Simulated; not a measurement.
Program: an electronic-structure code.

The input (input.yaml):

```yaml
crystal:
  periodic: [false, false, false]
  atoms:
    - { symbol: B, position_ang: [-0.101208, 1.37065, 0.066122] }
    - { symbol: C, position_ang: [-0.108799, -0.208702, -0.034033] }
    - { symbol: "N", position_ang: [1.051461, 0.277746, 0.171822] }
    - { symbol: "N", position_ang: [-0.574101, -1.435549, -0.179092] }
    - { symbol: H, position_ang: [-0.464555, 1.883334, 1.097352] }
    - { symbol: H, position_ang: [-0.153238, 2.013226, -0.954895] }
    - { symbol: H, position_ang: [1.968965, -0.119724, 0.289583] }
    - { symbol: H, position_ang: [-1.55344, -1.58274, -0.336404] }
    - { symbol: H, position_ang: [0.023415, -2.24454, -0.137556] }
basis:
  gaussian: { orbitals: def2-SVP }
hamiltonian:
  xc: { name: BHLYP }
  dispersion: d4
neb:
  order_check: false
  images: 5
  f_tol: 0.05
  max_iterations: 8
  spring: -5.0
  final_atoms:
    - { symbol: B, position_ang: [-0.93978936, 1.09772137, 0.41792506] }
    - { symbol: C, position_ang: [-0.05888302, 0.07249058, 0.02779641] }
    - { symbol: "N", position_ang: [1.32635109, 0.24086911, -0.15863844] }
    - { symbol: "N", position_ang: [-0.44154993, -1.25763625, -0.22835857] }
    - { symbol: H, position_ang: [-1.67615991, 1.95647691, 0.74228126] }
    - { symbol: H, position_ang: [1.68329575, 1.13567412, 0.13415625] }
    - { symbol: H, position_ang: [1.60981537, 0.03318701, -1.10762969] }
    - { symbol: H, position_ang: [-1.43607889, -1.41395454, -0.23471233] }
    - { symbol: H, position_ang: [0.02149891, -1.9111273, 0.39007905] }
  initial_path:
    images:
      - { positions_ang: [[-0.101208, 1.37065, 0.066122], [-0.108799, -0.208702, -0.034033], [1.051461, 0.277746, 0.171822], [-0.574101, -1.435549, -0.179092], [-0.464555, 1.883334, 1.097352], [-0.153238, 2.013226, -0.954895], [1.968965, -0.119724, 0.289583], [-1.55344, -1.58274, -0.336404], [0.023415, -2.24454, -0.137556]] }
      - { positions_ang: [[-0.26040169, 1.40038866, 0.11906323], [-0.01598604, -0.07901278, -0.02723041], [1.17428052, 0.26738817, 0.04471424], [-0.52547194, -1.31144414, -0.1270654], [-0.90821464, 1.74354229, 0.85526338], [0.1363051, 1.79034012, -0.63922003], [1.99680456, -0.28371928, 0.07624242], [-1.53445862, -1.42600006, -0.18337739], [0.02564275, -2.14778198, -0.13549103]] }
      - { positions_ang: [[-0.41959539, 1.43012732, 0.17200447], [0.07682692, 0.05067644, -0.02042782], [1.29710004, 0.25703034, -0.08239352], [-0.47684287, -1.18733927, -0.07503881], [-1.35187428, 1.60375058, 0.61317476], [0.4258482, 1.56745423, -0.32354507], [2.02464411, -0.44771457, -0.13709817], [-1.51547724, -1.26926012, -0.03035078], [0.0278705, -2.05102395, -0.13342606]] }
      - { positions_ang: [[-0.57878908, 1.45986597, 0.2249457], [0.16963989, 0.18036566, -0.01362523], [1.41991956, 0.24667251, -0.20950128], [-0.42821381, -1.06323441, -0.02301221], [-1.79553392, 1.46395888, 0.37108614], [0.7153913, 1.34456835, -0.0078701], [2.05248367, -0.61170985, -0.35043875], [-1.49649585, -1.11252018, 0.12267583], [0.03009825, -1.95426593, -0.13136108]] }
      - { positions_ang: [[-0.69912251, 1.3391511, 0.28927215], [0.09346558, 0.1444073, 0.00018198], [1.38873007, 0.24473804, -0.192547], [-0.43265918, -1.12803502, -0.091461], [-1.75574259, 1.62813155, 0.49481785], [1.03802612, 1.27493694, 0.03947201], [1.90492757, -0.39674423, -0.60283573], [-1.47635687, -1.2129983, 0.00354644], [0.0272318, -1.93988638, 0.04245229]] }
      - { positions_ang: [[-0.81945594, 1.21843623, 0.35359861], [0.01729128, 0.10844894, 0.0139892], [1.35754058, 0.24280358, -0.17559272], [-0.43710456, -1.19283563, -0.15990978], [-1.71595125, 1.79230423, 0.61854955], [1.36066094, 1.20530553, 0.08681413], [1.75737147, -0.18177861, -0.85523271], [-1.45621788, -1.31347642, -0.11558294], [0.02436536, -1.92550684, 0.21626567]] }
      - { positions_ang: [[-0.93978936, 1.09772137, 0.41792506], [-0.05888302, 0.07249058, 0.02779641], [1.32635109, 0.24086911, -0.15863844], [-0.44154993, -1.25763625, -0.22835857], [-1.67615991, 1.95647691, 0.74228126], [1.68329575, 1.13567412, 0.13415625], [1.60981537, 0.03318701, -1.10762969], [-1.43607889, -1.41395454, -0.23471233], [0.02149891, -1.9111273, 0.39007905]] }
```

Run as:

```bash
$ dft run input.yaml --threads 1 --pin off --max-ram 2048MiB --backend cpu --events-out ev --progress --plain --runs-dir out
```

Does this input run?

The input was rejected before any iteration.

```
Error: invalid value for `neb.spring`: must be finite and > 0; got -5 eV/Å²
```

Time and hardware: the BHLYP-D4/def2-SVP path search behind this (9 atoms in its input) lasted 0.03 s of wall time on one thread of Arm Neoverse V1. The host was shared, and the program was a development build.
